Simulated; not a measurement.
Input (wB97X/def2-TZVPD):

Input:
```yaml
crystal:
  periodic: [false, false, false]
  atoms:
    - {symbol: P, position_ang: [1.05371992, -0.04559710, 0.53336622]}
    - {symbol: P, position_ang: [-0.95159722, 0.07206098, -0.38132630]}
    - {symbol: H, position_ang: [1.62055299, 0.60298414, -0.59471627]}
    - {symbol: H, position_ang: [1.23148554, -1.35161609, 0.00682918]}
    - {symbol: H, position_ang: [-1.85932400, -0.71480818, 0.33747934]}
    - {symbol: H, position_ang: [-1.44211500, 1.38116975, -0.30757635]}
    - {symbol: H, position_ang: [-1.08243994, -0.31468783, -1.72261470]}
basis:
  gaussian:
    orbitals: def2-TZVPD
hamiltonian:
  xc: {name: wB97X}
magnetization: {spin_polarized: true, initial_magnetization: 1}
```

End of the output:

```
integrals: 0.07 GiB planned
805 factors; their error is unknown
integrals: 0.10 GiB planned
320 factors; integrals over basis functions are off by at most 7.3e-6 eV
mean field: 0.79 GiB planned
mean field evaluation 1: about -18655.2083 eV, gradient 8.9e0 eV
mean field evaluation 2: about -18655.8121 eV, gradient 5.0e0 eV
mean field evaluation 4: about -18655.9676 eV, gradient 4.4e-1 eV
mean field evaluation 8: about -18655.9789 eV, gradient 9.7e-2 eV
mean field evaluation 16: about -18656.0008 eV, gradient 2.3e-3 eV
mean field evaluation 32: about -18655.8992 eV, gradient 1.8e0 eV
mean field -18656.00079066 eV, -685.5953835652 hartree, gradient 1.1e-5 eV, S^2 0.758956; 5 other end points of the search recorded, 0 dependent functions left out
reference -18656.00078236 eV, -685.5953832603 hartree; 18, 17 occupied and 113, 114 virtual orbitals, 805 factors
Total energy: -18656.00078236 eV, -685.5953832603 hartree
```

This state (charge 0, doublet) is run at the relaxed geometry of the species with charge 1 and multiplicity 1.
